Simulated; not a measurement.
The same ligand exchange along the group B, Al, Ga, In.

Isolated molecules relaxed with PBE0-D4/def2-TZVP; ΔE leaves out vibrations. CBS: MP2 limit from def2 TZ/QZ plus the TZ coupled-cluster correction, frozen cores. This one scheme is used for every species. def2 core potentials past Kr. For Ga, In outer-core shells are correlated without core-valence functions, which leaves a few kJ/mol of doubt a bond. Scalar relativity is left out up to krypton. Each species was taken in one conformer, which may not be the lowest.

Question: Order these by ΔE at CCSD(T)/CBS, lowest first. (Estimate.)
A. `[CH3][Ga]([Cl])[Cl]` + NH₃ → `[NH2][Ga]([Cl])[Cl]` + CH₄
B. `[CH3][In]([Cl])[Cl]` + NH₃ → `[NH2][In]([Cl])[Cl]` + CH₄
C. `[CH3][Al]([Cl])[Cl]` + NH₃ → `[NH2][Al]([Cl])[Cl]` + CH₄
D. `CB(Cl)Cl` + NH₃ → `NB(Cl)Cl` + CH₄

Answer: D (-1.19 eV), C (-0.95 eV), A (-0.43 eV), B (-0.18 eV).

Largest T1 diagnostic: 0.013, for `[NH2][In]([Cl])[Cl]`.

Wall-clock times of runs on species here: PBE0-D4/def2-TZVP vibrational analysis (10 runs), 1.7 s to 2.7 min each. They ran on 2 to 4 threads of various AMD EPYC and Arm Neoverse processors (where recorded). Some shared hosts; development build.
